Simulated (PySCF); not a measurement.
Two-component Hartree-Fock for Hs⁷⁶⁺ (hassium, charge +76)

Start: [Ar] 3d10 4s2 4p2; 4p1/2 filled at m_j = -1/2, +1/2. Calculated with PySCF 2.14 in an even-tempered Gaussian basis (15 s from 17 bohr⁻², ratio 2.8; 14 p from 22 bohr⁻², ratio 2.8; 8 d from 39 bohr⁻², ratio 2.8; 4 f from 88 bohr⁻², ratio 3): generalised Hartree-Fock with the X2C-1e Hamiltonian and a Gaussian nucleus; one run each with spin-orbit coupling (SO) switched off, then screened by Boettger's factors.

```
spinor shell  electrons  ε, spin-free (eV)  ε, screened SO (eV)  weight of nominal j (screened SO)  rms radius, screened SO (bohr)
       1s1/2          2          -179804.8            -179545.4                              1.000                          0.0116
       2s1/2          2           -40414.8             -40323.7                              1.000                          0.0474
       2p1/2          2           -32526.3             -39299.5                              1.000                          0.0389
       2p3/2          4           -32526.3             -30453.9                              1.000                          0.0508
       3s1/2          2           -14470.1             -14433.8                              1.000                           0.121
       3p1/2          2           -12299.4             -13983.4                              1.000                           0.114
       3p3/2          4           -12299.4             -11749.1                              1.000                           0.135
       3d3/2          4           -10872.5             -11100.0                              1.000                           0.116
       3d5/2          6           -10872.5             -10691.2                              1.000                           0.121
       4s1/2          2            -7007.1              -6995.4                              1.000                           0.252
       4p1/2          2            -6259.6              -6821.4                              1.000                           0.242
```

```
   quantity     spin-free   screened SO
E (hartree)  -36851.75185  -37155.21841
        M_J             0             0
       ⟨J²⟩         2.000         0.000
       ⟨L²⟩         2.000         1.553
       ⟨S²⟩         2.000         1.553
```

Breit and QED terms are absent; they matter most for the inner s and p1/2 levels.

Densities and radii are taken from the X2C orbitals without a picture-change correction, which distorts them close to the nucleus.

Without spin-orbit coupling the j labels of p, d and f shells carry no meaning; the spin-free column gives the mean over the occupied spinors of each nl shell.

Run times: of two timed runs behind this, the shorter took 9.4 s of wall time and the longer 16 s, on one thread of Arm Neoverse V1. The hosts were shared, so the times are rough. Work shared with other runs, such as the integrals, isn't counted.
